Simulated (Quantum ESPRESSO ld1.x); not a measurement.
Tc42+, 1 electrons, occupied as 1s1. All-electron calculation, scalar-relativistic Kohn-Sham, LDA (Slater exchange, Perdew-Zunger correlation), spin-polarised, spherical densities, point nucleus; open shells are filled with parallel spins first. Program: ld1.x of Quantum ESPRESSO 7.5.

Normalised radial functions P(r) = r R(r), r in bohr:

```
   r/bohr * 1s up (the largest magnitude, 4.88, reaches the edge; | marks zero)
 0.002682 |                *
 0.003097 |                  *
 0.003606 |                     *
 0.004198 |                        *
 0.004887 |                           *
 0.005689 |                              *
  0.00657 |                                 *
 0.007649 |                                    *
 0.008904 |                                        *
  0.01037 |                                           *
  0.01207 |                                               *
  0.01405 |                                                  *
  0.01623 |                                                    *
  0.01889 |                                                     *
  0.02199 |                                                      *
   0.0256 |                                                     *
   0.0298 |                                                   *
  0.03469 |                                                *
  0.04007 |                                            *
  0.04664 |                                      *
   0.0543 |                               *
  0.06322 |                         *
  0.07359 |                  *
  0.08567 |            *
  0.09894 |       *
   0.1152 |    *
   0.1341 | *
```

1s up: eigenvalue -25487 eV, 0 radial nodes, <r> = 0.0338 bohr, 90 % of the charge inside 0.0604 bohr.

Run time: the run behind this took 1.2 s on one thread (processor not recorded).
